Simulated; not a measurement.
Results of a calculation; reference values are marked as such.
The californium ion Cf+, configuration [Rn] 5f10 7p1 (not the ground configuration). Code: a radial shooting solver on a logarithmic mesh with Libxc functionals. Model: Dirac Kohn-Sham, PBE, spin-unpolarised, spherical densities, finite nucleus; open shells fill j = l - 1/2 first; Fermi nuclear charge, rms radius 5.84 fm (estimated from 0.836 A^(1/3) + 0.57 fm).

Unscreened Slater integrals over Kohn-Sham orbitals (hartree). Large and small components are both included. Empty in this configuration: 7s1/2.

integral            value
F0(7p1/2,7p1/2)   0.20357
F0(7p1/2,5f7/2)   0.26071
G4(7p1/2,5f7/2)  0.010722
F0(7p1/2,5f5/2)   0.26134
G2(7p1/2,5f5/2)  0.011348
F0(7p1/2,6p3/2)   0.25414
G2(7p1/2,6p3/2)  0.015986
F0(7p1/2,7s1/2)   0.22328
G1(7p1/2,7s1/2)   0.14318
F0(5f7/2,5f7/2)   0.75519
F2(5f7/2,5f7/2)   0.36634
F4(5f7/2,5f7/2)   0.23671
F6(5f7/2,5f7/2)   0.17297
F0(5f7/2,5f5/2)   0.76892
F2(5f7/2,5f5/2)   0.37381
F4(5f7/2,5f5/2)   0.24183
G2(5f7/2,5f5/2)   0.37323
G4(5f7/2,5f5/2)   0.24153
G6(5f7/2,5f5/2)   0.17661
F0(5f7/2,6p3/2)   0.58972
F2(5f7/2,6p3/2)   0.25332
G2(5f7/2,6p3/2)   0.16659
G4(5f7/2,6p3/2)   0.12167
F0(5f7/2,7s1/2)   0.31971
G3(5f7/2,7s1/2)  0.020054
F0(5f5/2,5f5/2)   0.78328
F2(5f5/2,5f5/2)   0.38202
F4(5f5/2,5f5/2)   0.24753
F0(5f5/2,6p3/2)   0.59586
F2(5f5/2,6p3/2)   0.25133
G2(5f5/2,6p3/2)   0.15925
G4(5f5/2,6p3/2)   0.11726
F0(5f5/2,7s1/2)   0.32079
G3(5f5/2,7s1/2)  0.018361
F0(6p3/2,6p3/2)   0.52048
F2(6p3/2,6p3/2)   0.28332
F0(6p3/2,7s1/2)   0.30881
G1(6p3/2,7s1/2)  0.039528
F0(7s1/2,7s1/2)   0.25316

Cost: the calculation behind this took 0.29 s of wall time on one thread (processor not recorded).
